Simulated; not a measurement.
CH3ClSi, SMILES `C[Si]Cl` (charge 0, multiplicity 3).

Cartesian coordinates (Å):
```xyz
6

C     -0.6757     0.0448    -0.0123
Si     0.9772    -0.7712    -0.4862
Cl     2.6770     0.1460     0.2794
H     -0.7932     0.0350     1.0720
H     -1.4853    -0.5246    -0.4689
H     -0.7001     1.0700    -0.3840
```
Charge 0, spin multiplicity 3. This triplet is an excited state; the silylene's ground state is a singlet.

Question: Give the CASSCF energy and the corrected energy for the program with frozen-core SC-NEVPT2@CASSCF(2e,2o)/cc-pVTZ // B3LYP-D3(BJ)/def2-TZVP.

Answer: 
- CASSCF energy = -788.0720 Ha
- corrected energy = -788.5139 Ha
